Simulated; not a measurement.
Reaction (redistribution): `C[O][Ge]([F])([F])[F]` + `[OH][In]([F])[Br]` → `[F][Ge]([F])([F])[F]` + `C[O][In]([OH])[Br]`

Program: an electronic-structure code. Geometries: PBE0-D4/def2-TZVP. ΔE: electronic, gas phase. CBS: MP2 limit from def2 TZ/QZ plus the TZ coupled-cluster correction, frozen cores. Functionals use def2-TZVPP. def2 core potentials past Kr. For Br, Ge, In outer-core shells are correlated without core-valence functions, which leaves a few kJ/mol of doubt a bond. Scalar relativity is left out up to krypton. One conformer a species, not always the lowest.

```json
{"level": "PBE0-D4", "ΔE (kcal/mol)": "4.8", "difference from CCSD(T)/CBS": "0.4"}
{"level": "ωB97X-V", "ΔE (kcal/mol)": "5.2", "difference from CCSD(T)/CBS": "0.8"}
{"level": "ωB97M-V", "ΔE (kcal/mol)": "4.9", "difference from CCSD(T)/CBS": "0.5"}
{"level": "PBE", "ΔE (kcal/mol)": "4.4", "difference from CCSD(T)/CBS": "0.0"}
{"level": "MP2/def2-TZVPP", "ΔE (kcal/mol)": "2.9", "difference from CCSD(T)/CBS": "-1.5"}
{"level": "CCSD/def2-TZVPP", "ΔE (kcal/mol)": "3.8", "difference from CCSD(T)/CBS": "-0.6"}
{"level": "SCS-MP2/def2-QZVPP", "ΔE (kcal/mol)": "3.9", "difference from CCSD(T)/CBS": "-0.5"}
{"level": "HF/CBS(def2)", "ΔE (kcal/mol)": "6.0", "difference from CCSD(T)/CBS": "1.6"}
{"level": "MP2/CBS(def2)", "ΔE (kcal/mol)": "3.8", "difference from CCSD(T)/CBS": "-0.6"}
{"level": "CCSD/CBS(def2)", "ΔE (kcal/mol)": "4.7", "difference from CCSD(T)/CBS": "0.3"}
{"level": "CCSD(T)/CBS", "ΔE (kcal/mol)": "4.4", "difference from CCSD(T)/CBS": "0"}
```

Largest T1 diagnostic among the species: 0.015.

In def2-TZVPP, CCSD(T) changes the Hartree–Fock value by −2.6 kcal/mol (the triples alone add −0.4 kcal/mol) and MP2 changes it by −3.1 kcal/mol.

CCSD(T)/CBS has its own doubt, a few kJ/mol and more with outer-core shells, so smaller differences from it don't rank the levels.

Wall times of runs on species here (5 to 9 atoms): B97M-V/def2-TZVPP single point (3 runs), 1.6 to 41 s each; wB97X-V/def2-TZVPP single point (4 runs), 1.8 to 27 s each; wB97M-V/def2-TZVPP single point (4 runs), 2.5 to 34 s each; PBE0-D4/def2-TZVP vibrational analysis (2 runs), 7 to 43 s each. They ran on 2 to 4 threads of AMD EPYC 7R13 or Intel Xeon 6975P-C (where recorded). Some hosts were shared, so the times are rough. The program was a development build.
